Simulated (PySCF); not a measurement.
Someone meant to run TPSS/def2-SV(P) run with PySCF on Cl$_{2}$O$_{2}$W, singlet, geometry from GFN2-xTB (such geometries of metal compounds can be far from the true shape) (core potentials on W).

The PySCF input:
```python
from pyscf import gto, scf, dft

mol = gto.M(
    atom='''
W     0.220708   -0.043837    0.072484
O     1.421067   -0.597577   -0.956774
O     0.715303    0.173252    1.658394
Cl   -0.535690    1.843740   -0.688017
Cl   -1.430390   -1.453238    0.042322
''',
    basis='def2-sv(p)',
    charge=0,
    spin=0,
    verbose=4,
)

mf = dft.RKS(mol)
mf.xc = 'tpss'
mf.kernel()
```

Output, abridged:

```
cycle= 8 E= -3444.84646578791  delta_E= 1.59  |g|= 1.82  |ddm|= 4.54
  HOMO = -0.126142659667644  LUMO = -0.111092310437834  gap/eV = 0.40954
cycle= 9 E= -3445.09517837986  delta_E= -0.249  |g|= 1.83  |ddm|= 5.41
  HOMO = -0.132657228612614  LUMO = -0.11614881018085  gap/eV = 0.44922
cycle= 10 E= -3444.85524493835  delta_E= 0.24  |g|= 1.86  |ddm|= 0.672
  HOMO = -0.102805994031085  LUMO = -0.0959475752982847  gap/eV = 0.18663
cycle= 11 E= -3445.85733129753  delta_E=   -1  |g|= 1.51  |ddm|= 2.33
  HOMO = -0.0963166933364744  LUMO = -0.0886429346013298  gap/eV = 0.20881
cycle= 12 E= -3446.58804175799  delta_E= -0.731  |g|= 0.227  |ddm|= 2.37
  HOMO = -0.122429366861668  LUMO = -0.111902888039838  gap/eV = 0.28644
cycle= 13 E= -3446.42877698402  delta_E= 0.159  |g|= 0.847  |ddm|= 2.63
  HOMO = -0.129867091826291  LUMO = -0.114501604059614  gap/eV = 0.41812
cycle= 14 E= -3445.85084640777  delta_E= 0.578  |g|= 1.59  |ddm|= 1.39
  HOMO = -0.114931150584573  LUMO = -0.107290812504358  gap/eV = 0.20790
cycle= 15 E= -3446.55226780475  delta_E= -0.701  |g|= 0.502  |ddm|= 1.67
  HOMO = -0.109465726319099  LUMO = -0.0998493263431668  gap/eV = 0.26168
cycle= 16 E= -3446.51992481332  delta_E= 0.0323  |g|= 0.608  |ddm|= 1.18
  HOMO = -0.108243556600985  LUMO = -0.0989838981479084  gap/eV = 0.25197
cycle= 17 E= -3446.44745301372  delta_E= 0.0725  |g|= 0.804  |ddm|= 1.68
  HOMO = -0.109624676872723  LUMO = -0.100288666943116  gap/eV = 0.25405
cycle= 18 E= -3446.60927518694  delta_E= -0.162  |g|= 0.104  |ddm|= 1.39
  HOMO = -0.109618727727193  LUMO = -0.10131540957339  gap/eV = 0.22594
cycle= 19 E= -3446.61142872194  delta_E= -0.00215  |g|= 0.0349  |ddm|= 0.147
  HOMO = -0.109224261715674  LUMO = -0.100713623650393  gap/eV = 0.23159
cycle= 20 E= -3446.61170242826  delta_E= -0.000274  |g|= 0.00698  |ddm|= 0.0743
  HOMO = -0.10899413191545  LUMO = -0.10041277842367  gap/eV = 0.23351
cycle= 21 E= -3446.61040529898  delta_E= 0.0013  |g|= 0.0759  |ddm|= 0.102
  HOMO = -0.108844919089932  LUMO = -0.100276574994732  gap/eV = 0.23316
cycle= 22 E= -3446.6116031286  delta_E= -0.0012  |g|= 0.0228  |ddm|= 0.0665
  HOMO = -0.109117103661044  LUMO = -0.100530218961129  gap/eV = 0.23366
cycle= 23 E= -3446.61160142182  delta_E= 1.71e-06  |g|= 0.0233  |ddm|= 0.0264
  HOMO = -0.109139006056596  LUMO = -0.100576198959492  gap/eV = 0.23301
cycle= 24 E= -3446.61165489715  delta_E= -5.35e-05  |g|= 0.017  |ddm|= 0.0247
  HOMO = -0.109125653842536  LUMO = -0.10055252811204  gap/eV = 0.23329
cycle= 25 E= -3446.61172324408  delta_E= -6.83e-05  |g|= 0.000545  |ddm|= 0.0217
  HOMO = -0.109127873291704  LUMO = -0.100557921460992  gap/eV = 0.23320
cycle= 26 E= -3446.61172338465  delta_E= -1.41e-07  |g|= 0.000362  |ddm|= 0.00404
  HOMO = -0.109137284634528  LUMO = -0.100570636070976  gap/eV = 0.23311
cycle= 27 E= -3446.61172342228  delta_E= -3.76e-08  |g|= 2.08e-05  |ddm|= 0.00125
  HOMO = -0.10913956663709  LUMO = -0.100572689285238  gap/eV = 0.23312
cycle= 28 E= -3446.61172342271  delta_E= -4.29e-10  |g|= 1.4e-05  |ddm|= 0.000149
  HOMO = -0.109137293371989  LUMO = -0.100570639145559  gap/eV = 0.23311
Extra cycle  E= -3446.61172320575  delta_E= 2.17e-07  |g|= 0.000982  |ddm|= 0.00108
SCF not converged.
SCF energy = -3446.61172320575
```

Why isn't this the intended calculation, and what should change?

The core potential that belongs to the basis was left out. The run doesn't converge: `SCF not converged.`. Mend: add ecp for W.
```diff
     basis='def2-sv(p)',
+    ecp={'W': 'def2-sv(p)'},
     charge=0,
```
The mended run converges to -1137.78043 Eh.
